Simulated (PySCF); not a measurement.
**Deuteron quadrupole couplings in PdCpH(PH3)**

Compound: PdCpH(PH3), C₅H₉PPd (singlet state).
Structure used (PBE0-D3(BJ)/def2-SVP), in Å, numbered top down from 1:
```xyz
16
C5H9PPd angstrom
Pd     0.1375   -0.0943   -0.6613
C      1.7074   -0.1080    0.9318
C      0.7926   -1.1297    1.3591
C     -0.4300   -0.4976    1.6426
C     -0.2569    0.9244    1.4805
C      1.0727    1.1697    1.0982
H      2.7537   -0.2643    0.6714
H      1.0015   -2.1968    1.4081
H     -1.3470   -0.9886    1.9674
H     -1.0195    1.6789    1.6721
H      1.5303    2.1409    0.9192
H      1.0349   -0.3428   -1.8912
P     -1.3940   -0.0831   -2.2422
H     -1.5395   -1.2259   -3.0724
H     -1.3062    0.8832   -3.2793
H     -2.7718    0.1002   -1.9375
```

Level: PBE0/pcSseg-1 (def2-TZVP on Pd) (PySCF, non-relativistic but for the core potentials past Kr); Q(2H) = 0.00286 b; rigid geometry, the same for H and D, with no vibrational averaging.

Problem. Rank these positions by the coupling χzz of a deuteron there, largest first.
A. H12 (hydrogen on palladium)
B. H11 (hydrogen on carbon)
C. H16 (hydrogen on phosphorus)

Solution. B (214 kHz), C (114 kHz), A (105 kHz).

Problem. Give the electric field gradient Vzz (the principal value of largest size), its asymmetry and the 2H coupling at each hydrogen.

Solution. 
| atom | bonded to | bond length (Å) | Vzz (au) | η | χzz (kHz) |
| --- | --- | --- | --- | --- | --- |
| H7 | C2 | 1.089 | 0.3146 | 0.06 | 211 |
| H8 | C3 | 1.088 | 0.3183 | 0.08 | 214 |
| H9 | C4 | 1.090 | 0.3158 | 0.06 | 212 |
| H10 | C5 | 1.090 | 0.3159 | 0.06 | 212 |
| H11 | C6 | 1.089 | 0.3183 | 0.08 | 214 |
| H12 | Pd1 | 1.543 | 0.1560 | 0.13 | 105 |
| H14 | P13 | 1.420 | 0.1714 | 0.05 | 115 |
| H15 | P13 | 1.420 | 0.1712 | 0.05 | 115 |
| H16 | P13 | 1.423 | 0.1692 | 0.05 | 114 |

Problem. Average by the element that carries the hydrogen.

Solution. on C: 213 kHz over 5 positions, mean bond length 1.089 Å; on Pd: 105 kHz over 1 position, mean bond length 1.543 Å; on P: 115 kHz over 3 positions, mean bond length 1.421 Å.

Problem. A static deuteron (I = 1) shows a doublet split by (3/2)χ, (3/4)χ(1 + η) and (3/4)χ(1 − η) with the field along z, y and x of the gradient. What are these for H11?

Solution. With |χ| = 213.9 kHz and η = 0.076: 321, 173 and 148 kHz, to first order and without motion.

Isolated species at its PBE0-D3(BJ)/def2-SVP geometry, gas phase. Atoms past krypton carry effective core potentials; spin–orbit coupling is left out. The basis is small and wasn't made for field gradients, so the couplings can be 20 % off.

These values come from a run that also computed NMR shieldings. Hardware: Intel Xeon at 2.50 GHz, one thread, on a shared host. Cost: 1.7 min wall (with the writing of density and orbital grids), 1.1 GiB resident at most.
